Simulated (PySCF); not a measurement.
H₃In (SMILES [InH3]), singlet, geometry from GFN2-xTB (such geometries of metal compounds can be far from the true shape) (core potentials on In).

Input for PySCF:
```python
from pyscf import gto, scf, dft
from pyscf.prop import polarizability

mol = gto.M(
    atom='''
In    0.000000   -0.000000   -0.000000
H     0.640218   -0.488253    1.518309
H    -0.346276    1.657536   -0.293601
H    -0.293941   -1.169282   -1.224708
''',
    basis='def2-tzvp',
    ecp={'In': 'def2-tzvp'},
    charge=0,
    spin=0,
    verbose=4,
)

mf = dft.RKS(mol)
mf.xc = 'pbe0'
mf.kernel()
alpha = mf.Polarizability().polarizability()[2, 2]
print('alpha_zz =', alpha)
```

**Question.** Give the Mulliken (on the basis functions themselves) charges in atom order at the level PBE0/def2-TZVP, polarisability (PySCF).

**Answer.** In1 0.33, H2 -0.11, H3 -0.11, H4 -0.11

**Question.** Estimate the polarisability along z that PBE0/def2-TZVP, polarisability returns for this input.

**Answer.** 41.1 bohr³

**Question.** Estimate the total energy that PBE0/def2-TZVP, polarisability returns for this input.

**Answer.** -383.770344 Ry

**Question.** What is the computed HOMO-LUMO gap (PBE0/def2-TZVP, polarisability)?

**Answer.** 6.28 eV
